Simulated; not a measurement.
Values are calculated unless marked as measured or tabulated.
Problem. Excited configurations of Np I: one electron is placed in a higher orbital outside [Rn] 5f4 6d1 7s1. The ground configuration is [Rn] 5f4 6d1 7s2. Code: a radial shooting solver on a logarithmic mesh with Libxc functionals. Model: non-relativistic Kohn-Sham, PBEsol, spin-unpolarised, spherical densities, point nucleus; relativity is left out, which matters for an element this heavy. Excitation = E - E(ground); binding = E(ion) - E, where the ion is the core of charge +1; n* = 1/sqrt(2 binding) in atomic units, and the quantum defect is n - n*.

outer orbital  excitation (eV)  binding (eV)     n*  quantum defect  eigenvalue (eV)  <r> (bohr)
6f                       4.757         0.930  3.825           2.175           -0.418       16.59
7p                       2.101         3.586  1.948           5.052           -1.872       5.823
7f                       5.029         0.658  4.546           2.454           -0.359       27.82

Estimate the row for 7d.

Solution. excitation (eV) 4.152; binding (eV) 1.535; n* 2.977; quantum defect 4.023; eigenvalue (eV) -0.725; <r> (bohr) 10.84. The Delta-SCF ionisation energy is 5.687 eV (NIST Atomic Spectra Database: 6.266 eV, measured). Self-interaction in the functional shifts the binding energies and quantum defects, so they are the method's values and not measured ones. Relativity is left out here, which matters for elements this heavy. Spin polarisation and multiplet splitting are left out, so open shells lie too high by an amount that depends on their filling.

Beside tabulated values, note that spin-unpolarised runs miss the spin-polarisation part of the exchange energy of open shells.

Cost: 6 timed runs behind this needed 0.15 to 0.23 s of wall time each (median 0.17 s), on one thread (processor not recorded).
